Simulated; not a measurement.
Compare A (`BCC(B)O`) with its isomer B (`BB(C)OC`).

Computed with an electronic-structure code on PBE0-D4/def2-TZVP structures; ΔE is electronic, products minus reactants. CBS: MP2 limit from def2 TZ/QZ plus the TZ coupled-cluster correction, frozen cores. Functionals use def2-TZVPP. B3LYP here is the variant with VWN-RPA as its local correlation; programs differ in this. Each species was taken in one conformer, which may not be the lowest.

Which is lower in electronic energy at CCSD(T)/CBS, and by how much? (Estimate.)

The program gave: B, by 39.1 kcal/mol.

Give E(B) − E(A) in kcal/mol with HF/def2-TZVPP, MP2/def2-TZVPP, B3LYP-D4, PBE0-D4, CCSD(T)/def2-TZVPP, B3LYP, PBE-D4. (Estimate.)

Computed: HF/def2-TZVPP -40.8, MP2/def2-TZVPP -38.7, B3LYP-D4 -41.1, PBE0-D4 -39.9, CCSD(T)/def2-TZVPP -39.6, B3LYP -41.8, PBE-D4 -40.3. None reverses the order clearly.

Largest T1 diagnostic: 0.013.

In def2-TZVPP, CCSD(T) changes the Hartree–Fock value by +1.2 kcal/mol (the triples alone add +0.2 kcal/mol) and MP2 changes it by +2.1 kcal/mol.

Wall times of runs on species here (13 atoms): PBE-D4/def2-TZVPP single point (2 runs), 2.1 to 4.2 s each; CCSD(T)/def2-TZVPP single point (2 runs), 2 to 4.8 min each. They ran on 4 threads of Arm Neoverse N1 or Arm Neoverse V2. The hosts were shared, and the program was a development build.
